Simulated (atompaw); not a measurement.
PBE PAW (atompaw) dataset for radium (Ra), scalar-relativistic all-electron reference.

atompaw 4.2.0.5 was run on this input:

```
Ra 88
GGA-PBE scalarrelativistic loggrid 2001 logderivrange -3 5 201
7 7 6 4 0 0
7 0 1
7 1 0
6 2 1
0 0 0
c
c
c
c
c
c
v
c
c
c
c
v
v
c
c
c
v
c
2
3.00 2.95 2.05 1.80
y
3.5
n
n
y
1.3
n
custom rrkj vanderbiltortho besselshape
3 0 troulliermartins
3.00
3.00
3.00
3.00
3.00
3.00
PWSCFOUT
UPFDX 0.0125d0 UPFXMIN -7.d0 UPFZMESH 88.d0
END
```

Command:

```bash
atompaw < Ra.input > Ra.log
```

The program printed (summary file):

```
[... start of the log left out ...]
   Valence                  :     -893.46826704504053

 PAW parameters:
       lmax =            2
         rc =    3.0148020275862750
        irc =         1527
   rc_shape =    2.9528884454607032
    rc_vloc =    2.0608308276290490
    rc_core =    1.8070370236608611
   Vloc: Norm-conserving Troullier-Martins with l= 3;e=   0.0000E+00
   Projector type: RRKJ pseudization + Vanderbilt ortho.
   Bessel compensation charge shape zeroed at   2.9529E+00

 Number of basis functions     6
 No.   n  nodes  l      Energy         Cp coeff         Occ
  1    7    6    0   -0.2292612E+00  0.1504812E+01  0.1000000E+01
  2  999    7    0    0.3500000E+01  0.2656859E-02  0.0000000E+00
  3    6    4    1   -0.1188856E+01 -0.7561101E+01  0.6000000E+01
  4    7    5    1   -0.7169660E-01 -0.3884894E+02  0.0000000E+00
  5    6    3    2   -0.8276614E-01  0.1323880E+03  0.1000000E+01
  6  999    4    2    0.1300000E+01  0.1671187E+00  0.0000000E+00

 Eigenvalues of overlap operator (in the basis of projectors):
    1       -7.74278341E-01
    2        1.76669648E-04
    3        1.44559656E-02
    4        1.73881747E+00
    5        3.68588200E+01
    6        2.25228420E+02

The overlap operator has at least one negative eigenvalue!
It might be not positive definite...
Program is stopping.
This probably means that your projectors are too similar
or that your PAW basis is incomplete.
Advice: try to change your input parameters (f.i. : reference energies).
```

The run stopped because the overlap operator built from these waves and projectors is not positive definite.

The run took about 11 s on one core of a shared server CPU.
